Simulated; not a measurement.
Computed with an electronic-structure code on PBE0-D4/def2-TZVP structures; ΔE is electronic, products minus reactants. CBS: MP2 limit from def2 TZ/QZ plus the TZ coupled-cluster correction, frozen cores. This one scheme is used for every species. DFT in def2-TZVPP. B3LYP here is the variant with VWN-RPA as its local correlation; programs differ in this. Elements past krypton have def2 core potentials. For Sn outer-core shells are correlated without core-valence functions, which leaves a few kJ/mol of doubt a bond. One conformer a species, not always the lowest.

Reaction (ligand exchange at the Sn–S bond): `C[O][SnH]([Cl])[S]C` + CH₃OH → `C[O][SnH]([Cl])[O]C` + CH₃SH

```csv
level,ΔE (kcal/mol)
PBE-D4,10.9
ωB97M-V,9.3
B3LYP,8.5
SCS-MP2/def2-TZVPP,8.3
```

Task: What does CCSD(T)/CBS give? (Best estimate.)

Result: the program gave: +9.4 kcal/mol. The listed levels differ from it by 1.5, -0.1, -0.9, -1.1 kcal/mol.

Largest T1 diagnostic among the species: 0.013.

The D4 term adds +1.2 kcal/mol with B3LYP and +0.7 kcal/mol with PBE0; it sums over pairs of atoms, weighted by their polarisabilities, and B3LYP, whose exchange is more repulsive, gets the larger term. In def2-TZVPP, CCSD(T) changes the Hartree–Fock value by +1.0 kcal/mol (the triples alone add +0.3 kcal/mol) and MP2 changes it by +2.2 kcal/mol.

CCSD(T)/CBS has its own doubt, a few kJ/mol and more with outer-core shells, so smaller differences from it don't rank the levels.

Wall-clock times of runs on species here (6 to 13 atoms): PBE0-D4/def2-TZVPP single point (4 runs), 0.35 to 4.2 s each on 2 to 4 threads, plus one NVIDIA H100 GPU for 2 of the runs; PBE0-D4/def2-TZVP relaxation (4 runs), 2.7 to 43 s each on 2 to 4 threads, plus one NVIDIA H100 GPU for 2 of the runs. They ran on AMD EPYC 7R13 or Intel Xeon 6975P-C (where recorded). Some hosts and some GPUs were shared, and the program was a development build.
